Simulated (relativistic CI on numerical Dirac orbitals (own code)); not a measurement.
Calculated levels, U6+

Calculated at this level of theory: Dirac-Coulomb-Breit CI, orbitals from a KLI potential per configuration, a model potential for QED, unscaled Slater integrals (own radial code, finite nucleus).

CI space (outside the closed core [Xe] 4f14 5d10): 6s2 6p6, 6s2 6p5 5f, 6s2 6p5 6d, 6s2 6p5 6f, 6s 6p6 6d, 6s2 6p5 7s, 6s2 6p5 6g, 6s2 6p5 7p, 6s 6p6 5f, 6s 6p6 6f, 6s2 6p5 7d, 6s2 6p5 8s, 6s 6p6 6g, 6s2 6p5 8p, 6s2 6p5 5g, 6s2 6p5 7f, 6s2 6p5 9s, 6p6 5f2, 6p5 5f3, 6p5 5f2 6d, 6p5 5f2 6f, 6p5 5f2 7s, 6p5 5f2 6g, 6p6 6d2, 6p5 5f 6d2, 6p5 6d3, 6p5 6d2 6f, 6p5 6d2 7s, 6p5 6d2 6g. Double excitations out of closed p, d and f shells are left out; levels of such configurations are missing from the list, as are those of other unlisted configurations, and high levels can miss mixing partners. These lack a partner that the ground configuration has and come out too high: 6s2 6p5 7p, 6s2 6p5 7d, 6s2 6p5 8s, 6s2 6p5 8p, 6s2 6p5 5g.

| No. | Configuration | Term | J | E (eV) | % | Landé g | Lifetime (s) |
| --- | --- | --- | --- | --- | --- | --- | --- |
| 1 | 6s2 6p6 | 1S | 0 | 0.0000 | 100 |  |  |
| 2 | 6s2 6p5 5f | 3D | 1 | 11.2965 | 100 | 0.498 | 7.97e+06 |
| 3 | 6s2 6p5 5f | 3D | 2 | 12.1579 | 81 | 1.075 | 3.05e-02 |
| 4 | 6s2 6p5 5f | 3G | 4 | 12.5253 | 59 | 1.037 |  |
| 5 | 6s2 6p5 5f | 3G | 5 | 12.9610 | 100 | 1.200 | 1.82e+00 |
| 6 | 6s2 6p5 5f | 3F | 3 | 13.2537 | 53 | 1.109 | 9.47e-02 |
| 7 | 6s2 6p5 5f | 1F | 3 | 13.7527 | 55 | 1.042 | 8.91e-02 |
| 8 | 6s2 6p5 5f | 3F | 4 | 14.6090 | 66 | 1.168 | 4.56e-02 |
| 9 | 6s2 6p5 5f | 1D | 2 | 14.9698 | 58 | 0.882 | 2.14e-04 |
| 10 | 6s2 6p5 5f | 3G | 3 | 23.7115 | 66 | 0.843 | 7.20e-05 |
| 11 | 6s2 6p5 6d | 3P° | 0 | 24.4080 | 100 |  | 8.22e-10 |
| 12 | 6s2 6p5 5f | 3D | 3 | 24.7127 | 42 | 1.170 | 7.19e-05 |
| 13 | 6s2 6p5 5f | 3G | 4 | 25.0801 | 35 | 1.093 | 6.62e-05 |
| 14 | 6s2 6p5 6d | 3P° | 1 | 25.1157 | 84 | 1.339 | 7.84e-10 |
| 15 | 6s2 6p5 5f | 3F | 2 | 25.2096 | 45 | 0.873 | 1.80e-05 |
| 16 | 6s2 6p5 6d | 3F° | 3 | 26.0554 | 62 | 1.085 | 8.05e-10 |
| 17 | 6s2 6p5 6d | 3D° | 2 | 26.2992 | 51 | 1.236 | 7.67e-10 |
| 18 | 6s2 6p5 6d | 3F° | 4 | 26.4323 | 99 | 1.250 | 8.54e-10 |
| 19 | 6s2 6p5 6d | 1D° | 2 | 27.1977 | 57 | 1.059 | 7.70e-10 |
| 20 | 6s2 6p5 6d | 3D° | 3 | 28.3601 | 65 | 1.216 | 6.52e-10 |
| 21 | 6s2 6p5 6d | 3D° | 1 | 31.4623 | 57 | 0.771 | 2.73e-11 |
| 22 | 6s2 6p5 7s | 3P° | 2 | 34.2190 | 98 | 1.494 | 1.59e-08 |
| 23 | 6s2 6p5 7s | 1P° | 1 | 34.8853 | 62 | 1.166 | 4.28e-11 |
| 24 | 6s2 6p5 6d | 3F° | 2 | 37.2176 | 66 | 0.781 | 6.84e-10 |
| 25 | 6s2 6p5 6d | 3D° | 2 | 38.9361 | 41 | 1.263 | 6.58e-10 |
| 26 | 6s2 6p5 6d | 1F° | 3 | 39.1172 | 37 | 1.115 | 5.94e-10 |
| 27 | 6s2 6p5 7p | 3S | 1 | 41.1595 | 45 | 1.635 | 1.37e-10 |
| 28 | 6s2 6p5 7p | 3D | 2 | 41.3926 | 51 | 1.154 | 1.52e-10 |
| 29 | 6s2 6p5 6d | 1P° | 1 | 41.7021 | 66 | 0.902 | 5.83e-12 |
| 30 | 6s2 6p5 7p | 3D | 3 | 44.2841 | 100 | 1.334 | 1.03e-10 |
| 31 | 6s2 6p5 7p | 1P | 1 | 44.3852 | 58 | 1.225 | 1.12e-10 |
| 32 | 6s2 6p5 7p | 3P | 2 | 44.9433 | 68 | 1.342 | 1.13e-10 |
| 33 | 6s2 6p5 7p | 1S | 0 | 45.9181 | 58 |  | 1.37e-10 |
| 34 | 6s2 6p5 7s | 3P° | 0 | 46.1123 | 100 |  | 1.22e-08 |
| 35 | 6s2 6p5 7s | 3P° | 1 | 46.3354 | 64 | 1.321 | 1.06e-10 |
| 36 | 6s 6p6 5f | 3F° | 2 | 46.6553 | 95 | 0.666 | 1.68e-11 |
| 37 | 6s 6p6 5f | 3F° | 3 | 46.8634 | 90 | 1.078 | 1.61e-11 |
| 38 | 6s 6p6 5f | 3F° | 4 | 47.4133 | 97 | 1.250 | 1.58e-11 |
| 39 | 6s 6p6 5f | 1F° | 3 | 48.9375 | 94 | 1.004 | 1.52e-11 |
| 40 | 6s2 6p5 6f | 3D | 1 | 51.2463 | 82 | 0.526 | 6.03e-11 |
| 41 | 6s2 6p5 6f | 3D | 2 | 51.8740 | 77 | 1.109 | 5.35e-11 |
| 42 | 6s2 6p5 6f | 3G | 5 | 52.3659 | 100 | 1.200 | 3.85e-11 |
| 43 | 6s2 6p5 6f | 3G | 4 | 52.3736 | 52 | 1.029 | 3.91e-11 |
| 44 | 6s2 6p5 6f | 3D | 3 | 52.5186 | 49 | 1.197 | 4.57e-11 |
| 45 | 6s2 6p5 6f | 1F | 3 | 52.8869 | 47 | 0.954 | 3.83e-11 |
| 46 | 6s2 6p5 6f | 1D | 2 | 52.9201 | 55 | 0.858 | 5.56e-11 |
| 47 | 6s2 6p5 6f | 3F | 4 | 53.0352 | 71 | 1.183 | 4.05e-11 |
| 48 | 6s2 6p5 7p | 3D | 1 | 53.5021 | 62 | 0.648 | 1.08e-10 |
| 49 | 6s2 6p5 7d | 3P° | 0 | 53.7234 | 100 |  | 1.43e-10 |
| 50 | 6s2 6p5 7d | 3P° | 1 | 53.9851 | 78 | 1.287 | 1.46e-10 |
| 51 | 6s2 6p5 7d | 3F° | 3 | 54.1971 | 53 | 1.059 | 1.26e-10 |
| 52 | 6s2 6p5 7p | 3P | 0 | 54.3732 | 59 |  | 1.60e-10 |
| 53 | 6s2 6p5 7d | 3D° | 2 | 54.3864 | 58 | 1.191 | 1.47e-10 |
| 54 | 6s2 6p5 7d | 3F° | 4 | 54.5905 | 99 | 1.250 | 1.40e-10 |
| 55 | 6s2 6p5 7d | 1D° | 2 | 54.7566 | 61 | 1.096 | 1.79e-10 |
| 56 | 6s2 6p5 7d | 3D° | 3 | 55.0281 | 72 | 1.244 | 1.91e-10 |
| 57 | 6s2 6p5 7d | 1P° | 1 | 55.6578 | 59 | 0.886 | 2.97e-11 |
| 58 | 6s2 6p5 7p | 3P | 1 | 56.3951 | 53 | 1.468 | 1.07e-10 |
| 59 | 6s2 6p5 8s | 3P° | 2 | 56.4009 | 99 | 1.498 | 1.57e-10 |
| 60 | 6s2 6p5 7p | 3D | 2 | 56.5648 | 48 | 1.167 | 1.03e-10 |
| 61 | 6s2 6p5 8s | 1P° | 1 | 56.5877 | 65 | 1.169 | 4.04e-11 |
| 62 | 6s2 6p5 8p | 3P | 1 | 59.5790 | 46 | 1.609 | 2.09e-10 |
| 63 | 6s2 6p5 8p | 3D | 2 | 59.5919 | 48 | 1.147 | 2.38e-10 |
| 64 | 6s2 6p5 5g | 3F° | 2 | 60.5723 | 98 | 0.666 | 1.97e-11 |
| 65 | 6s2 6p5 5g | 3H° | 6 | 60.6260 | 100 | 1.167 | 2.84e-11 |
| 66 | 6s2 6p5 5g | 3F° | 3 | 60.7456 | 74 | 1.048 | 2.16e-11 |
| 67 | 6s2 6p5 5g | 3H° | 5 | 60.8153 | 53 | 1.020 | 2.98e-11 |
| 68 | 6s2 6p5 8p | 3D | 3 | 60.9272 | 85 | 1.324 | 1.55e-10 |
| 69 | 6s2 6p5 8p | 1P | 1 | 61.0593 | 40 | 1.036 | 4.65e-11 |
| 70 | 6s2 6p5 5g | 3F° | 4 | 61.0961 | 45 | 1.128 | 2.49e-11 |

Energies count from the lowest computed level; ° marks odd parity; lifetimes are radiative, by E1, M1, E2, M2, E3 decay to levels of this space only; some are left blank where a channel outside the calculation adds to the decay or the decay crosses a small, uncertain gap.

The mean weight of the leading LS term, summed over parents, in these 70 levels is 69 %, and that of the leading jj configuration (from the same eigenvectors) 91 %, so jj coupling describes them better and the LS labels are nominal.

At this charge configurations can still be misplaced by up to about 7 % of their energy. Levels and lines within the n = 5 or 6 shells can be off by up to 10 % or somewhat more, and those that change n by about 2 %, since core polarisation is missing. Levels that differ in their count of f electrons can be misplaced by several ten thousand cm⁻¹, since the correlation energy of f electrons is missing or only estimated; rates across such gaps can be off by orders of magnitude.

LS names give the leading component of a level, which can be under half, so a name can repeat, a term be missing and a line seem to break the LS rules.

Cost: the calculation behind this took 9.5 s of wall time on one thread of Arm Neoverse N1. The host was shared, so the time is rough.
